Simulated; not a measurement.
Geometry (Å), basis def2-TZVPD:
```xyz
4

Sn     0.00000     0.00000     0.00000
F     -1.55442    -1.00239     0.08360
F     -0.03709     1.70789    -0.71397
F      1.59151    -0.70550     0.63037
```

Output of a run of the program:

```
WARN dft: RAYON_NUM_THREADS=1 ignored (pool sized by the plan → 1); use --threads N
Functional definition: PBE0
integrals: 0.09 GiB planned
1079 factors; their error is unknown
mean field: 1.03 GiB planned
mean field evaluation 1: about -13925.2490 eV, gradient 9.1e1 eV
mean field evaluation 2: about -13818.3831 eV, gradient 1.9e2 eV
mean field evaluation 4: about -13942.9443 eV, gradient 4.0e1 eV
mean field evaluation 8: about -13948.4263 eV, gradient 1.1e0 eV
mean field evaluation 16: about -13948.4323 eV, gradient 6.6e-2 eV
mean field evaluation 32: about -13948.5186 eV, gradient 4.0e-5 eV
mean field evaluation 64: about -13948.1987 eV, gradient 8.0e0 eV
mean field -13948.51864008 eV, -512.5986053773 hartree, gradient 1.3e-6 eV, S^2 0.777867; 7 other end points of the search recorded, 0 dependent functions left out
reference -13948.51867034 eV, -512.5986064894 hartree; 24, 23 occupied and 152, 153 virtual orbitals, 1079 factors
Total energy: -13948.51867034 eV, -512.5986064894 hartree
```

Write an input that produces this run.

This is not unique; one that fits is 
Input:
```yaml
crystal:
  periodic: [false, false, false]
  atoms:
    - {symbol: Sn, position_ang: [0.00000000, -0.00000000, -0.00000000]}
    - {symbol: F, position_ang: [-1.55442281, -1.00239212, 0.08359758]}
    - {symbol: F, position_ang: [-0.03709134, 1.70788861, -0.71396746]}
    - {symbol: F, position_ang: [1.59151415, -0.70549649, 0.63036988]}
basis:
  gaussian:
    orbitals: def2-TZVPD
hamiltonian:
  xc: {name: PBE0}
total_charge: 2
magnetization: {spin_polarized: true, initial_magnetization: 1}
```
